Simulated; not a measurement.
input.yaml

```yaml
crystal:
  periodic: [false, false, false]
  atoms:
    - { symbol: Sn, position_ang: [0.0, 0.0, 0.0] }
    - { symbol: Cl, position_ang: [0.0, 0.0, 2.76] }
    - { symbol: O, position_ang: [1.8483, 0.0, -0.6527] }
    - { symbol: H, position_ang: [2.1646, -0.9521, -0.7693] }
    - { symbol: Cl, position_ang: [-1.1351, 1.9666, -0.8025] }
    - { symbol: H, position_ang: [-0.8195, -1.4198, -0.5794] }
    - { symbol: O, position_ang: [0.8472, 1.9703, 0.7126] }
    - { symbol: H, position_ang: [1.6383, 1.7984, 1.3166] }
    - { symbol: H, position_ang: [0.5971, 1.3885, 1.9362] }
basis:
  gaussian: { orbitals: def2-SVP }
hamiltonian:
  xc: r2scan
  dispersion: d4
relax:
  f_tol: 0.15
  max_steps: 25
  restrain:
    - { distance: [0, 6], at: 3.16, k: 30.0 }
    - { distance: [8, 1], at: 2.57, k: 30.0 }
    - { distance: [0, 1], at: 2.41, k: 30.0 }
    - { distance: [8, 6], at: 1.01, k: 30.0 }
```

Launched with:

```bash
$ dft run input.yaml --threads 4 --pin off --max-ram 5120MiB --backend cpu --events-out ev --progress --plain --runs-dir out
```

Hardware: 4 threads of Intel(R) Xeon(R) 6975P-C (Granite Rapids), on a shared host.

Roughly how long does this run take, and how much memory?

14 s, with a peak of 0.22 GiB, for 10 ionic steps.
